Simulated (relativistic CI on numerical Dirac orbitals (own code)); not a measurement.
# Energy levels of Db⁴⁴⁺

These numbers are calculated, not measured: Dirac-Coulomb-Breit CI, KLI orbitals optimised for each configuration, a model potential for QED, unscaled Slater integrals (own radial code, finite nucleus).

Configuration list (outside the closed core [Kr]): 4d¹⁰4f¹⁴5s, 4d¹⁰4f¹⁴5p, 4d¹⁰4f¹⁴5d, 4d¹⁰4f¹³5s², 4d¹⁰4f¹⁴5f, 4d¹⁰4f¹⁴5g, 4d¹⁰4f¹³5s5p, 4d¹⁰4f¹⁴6s, 4d¹⁰4f¹³5s5d, 4d⁹4f¹⁴5s², 4d¹⁰4f¹⁴6p, 4d¹⁰4f¹³5s5f, 4d¹⁰4f¹⁴6d, 4d⁹4f¹⁴5s5p, 4d¹⁰4f¹³5s6s, 4d¹⁰4f¹⁴6f, 4d¹⁰4f¹³5s5g. Double excitations out of closed p, d and f shells are left out; levels of such configurations are missing from the list, as are those of other unlisted configurations, and high levels can miss mixing partners.

The lowest level is 4d¹⁰4f¹⁴5s ²S1/2, with 100 % of that term; Hund's rules for 4d¹⁰4f¹⁴5s give ²S with J = 1/2, in agreement.

```
No.  Configuration  Term     J  E (10³ cm⁻¹)    %            jj configuration (%)
  1     4d¹⁰4f¹⁴5s    ²S   1/2           0.0  100                        5s (100)
  2     4d¹⁰4f¹⁴5p   ²P°   1/2         783.6  100                     5p1/2 (100)
  3     4d¹⁰4f¹⁴5p   ²P°   3/2        2237.0  100                     5p3/2 (100)
  4    4d¹⁰4f¹³5s²   ²F°   7/2        2557.5  100                   4f7/2^7 (100)
  5    4d¹⁰4f¹³5s²   ²F°   5/2        2765.9  100           4f5/2^5 4f7/2^8 (100)
  6   4d¹⁰4f¹³5s5p    ⁴D   7/2        3251.9   31          4f7/2^7 5s 5p1/2 (100)
  7   4d¹⁰4f¹³5s5p    ²G   9/2        3309.9   41          4f7/2^7 5s 5p1/2 (100)
  8   4d¹⁰4f¹³5s5p    ²G   7/2        3310.8   33           4f7/2^7 5s 5p1/2 (99)
  9   4d¹⁰4f¹³5s5p    ²D   5/2        3313.0   38           4f7/2^7 5s 5p1/2 (99)
 10     4d¹⁰4f¹⁴5d    ²D   3/2        3431.6   99                      5d3/2 (99)
 11   4d¹⁰4f¹³5s5p    ⁴G   5/2        3462.2   55  4f5/2^5 4f7/2^8 5s 5p1/2 (100)
 12   4d¹⁰4f¹³5s5p    ²G   7/2        3520.1   42  4f5/2^5 4f7/2^8 5s 5p1/2 (100)
 13   4d¹⁰4f¹³5s5p    ²D   5/2        3523.8   29   4f5/2^5 4f7/2^8 5s 5p1/2 (99)
 14   4d¹⁰4f¹³5s5p    ⁴F   3/2        3528.2   46   4f5/2^5 4f7/2^8 5s 5p1/2 (98)
 15     4d¹⁰4f¹⁴5d    ²D   5/2        3693.0  100                     5d5/2 (100)
 16   4d¹⁰4f¹³5s5p    ⁴G  11/2        4715.0  100          4f7/2^7 5s 5p3/2 (100)
 17   4d¹⁰4f¹³5s5p    ²D   3/2        4730.6   73           4f7/2^7 5s 5p3/2 (99)
 18   4d¹⁰4f¹³5s5p    ⁴D   5/2        4735.5   39           4f7/2^7 5s 5p3/2 (99)
 19   4d¹⁰4f¹³5s5p    ²F   7/2        4743.5   34          4f7/2^7 5s 5p3/2 (100)
 20   4d¹⁰4f¹³5s5p    ⁴F   9/2        4744.6   56          4f7/2^7 5s 5p3/2 (100)
 21   4d¹⁰4f¹³5s5p    ²D   5/2        4831.0   69           4f7/2^7 5s 5p3/2 (99)
 22   4d¹⁰4f¹³5s5p    ²G   9/2        4838.0   72           4f7/2^7 5s 5p3/2 (99)
 23   4d¹⁰4f¹³5s5p    ²F   7/2        4860.2   69           4f7/2^7 5s 5p3/2 (99)
 24   4d¹⁰4f¹³5s5p    ⁴D   1/2        4911.2  100  4f5/2^5 4f7/2^8 5s 5p3/2 (100)
 25   4d¹⁰4f¹³5s5p    ⁴D   3/2        4928.6   62   4f5/2^5 4f7/2^8 5s 5p3/2 (99)
 26   4d¹⁰4f¹³5s5p    ²G   9/2        4937.9   61   4f5/2^5 4f7/2^8 5s 5p3/2 (99)
 27   4d¹⁰4f¹³5s5p    ⁴F   5/2        4948.9   49   4f5/2^5 4f7/2^8 5s 5p3/2 (99)
 28   4d¹⁰4f¹³5s5p    ⁴F   7/2        4953.3   32  4f5/2^5 4f7/2^8 5s 5p3/2 (100)
 29   4d¹⁰4f¹³5s5p    ²D   3/2        5035.8   72  4f5/2^5 4f7/2^8 5s 5p3/2 (100)
 30   4d¹⁰4f¹³5s5p    ²G   7/2        5049.3   70  4f5/2^5 4f7/2^8 5s 5p3/2 (100)
```

Energies count from the lowest computed level; ° marks odd parity. Filled j subshells are mostly left out of the jj labels.

The mean weight of the leading LS term, summed over parents, in these 30 levels is 66 %, and that of the leading jj configuration (from the same eigenvectors) 100 %, so jj coupling describes them better and the LS labels are nominal.

At this charge energies of transitions that change n are usually good to better than 1 %, and those within a shell (Δn = 0) to a few per cent.

LS names give the leading component of a level, which can be under half, so a name can repeat, a term be missing and a line seem to break the LS rules.

Run time: the run behind this took 1.3 s of wall time on one thread of AMD EPYC 7R43 (Zen 3). The host was shared with other jobs, which can slow a run.
